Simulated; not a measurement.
Results of a calculation; reference values are marked as such.
All-electron atom: Es+ in [Rn] 5f12 (not the ground configuration). Code: a radial shooting solver on a logarithmic mesh with Libxc functionals. Model: scalar-relativistic Kohn-Sham, TASK exchange with Perdew-Wang LDA correlation, spin-polarised, spherical densities, finite nucleus; open shells are filled with parallel spins first (spin-orbit coupling, left out, can overturn this in heavy ions); meta-GGA in the generalised Kohn-Sham scheme; Fermi nuclear charge, rms radius 5.85 fm (estimated from 0.836 A^(1/3) + 0.57 fm).

Normalised radial functions P(r) = r R(r), r in bohr:

r            6s up  6s down    6p up
0.0005966   0.0633   0.0629   0.0013
0.0008282   0.0774   0.0769   0.0022
0.00115     0.0933   0.0927   0.0036
0.001583    0.1099   0.1092   0.0060
0.002198    0.1267   0.1259   0.0099
0.003027    0.1401   0.1392   0.0162
0.004202    0.1465   0.1455   0.0264
0.005833    0.1384   0.1375   0.0423
0.008032    0.1085   0.1078   0.0651
0.01115     0.0478   0.0474   0.0968
0.01536    -0.0411  -0.0408   0.1333
0.02132    -0.1445  -0.1436   0.1657
0.02959    -0.2122  -0.2109   0.1690
0.04075    -0.1756  -0.1745   0.1121
0.05657     0.0060   0.0060  -0.0242
0.0779      0.2357   0.2342  -0.1834
0.1081      0.2748   0.2730  -0.2255
0.1501     -0.0495  -0.0493  -0.0171
0.2067     -0.3984  -0.3958   0.2781
0.287      -0.1848  -0.1834   0.2473
0.3952      0.4380   0.4353  -0.2024
0.5487      0.4859   0.4818  -0.4787
0.7616     -0.3449  -0.3438  -0.0445
1.049      -1.0116  -1.0057   0.6425
1.456      -0.9096  -0.9101   0.9151
2.005      -0.4494  -0.4561   0.6873
2.784      -0.1211  -0.1262   0.3102
3.864      -0.0148  -0.0159   0.0801
5.321      -0.0008  -0.0008   0.0117
7.387      0.0000  0.0000   0.0007
10.17      0.0000  0.0000   0.0000
14.12      0.0000  0.0000   0.0000

6s up: eigenvalue -63.343 eV, 5 radial nodes at r = 0.0134, 0.0561, 0.145, 0.316, 0.678 bohr, <r> = 1.29 bohr, 90 % of the charge inside 1.85 bohr. 6s down: eigenvalue -61.925 eV, 5 radial nodes at r = 0.0134, 0.0561, 0.145, 0.316, 0.677 bohr, <r> = 1.30 bohr, 90 % of the charge inside 1.87 bohr. 6p up: eigenvalue -29.209 eV, 4 radial nodes at r = 0.0539, 0.153, 0.348, 0.777 bohr, <r> = 1.64 bohr, 90 % of the charge inside 2.39 bohr.

Empty levels of this run are not shown, since the potential may be unsettled where no density lies.

Cost: the calculation behind this took 0.55 s of wall time on one thread (processor not recorded).
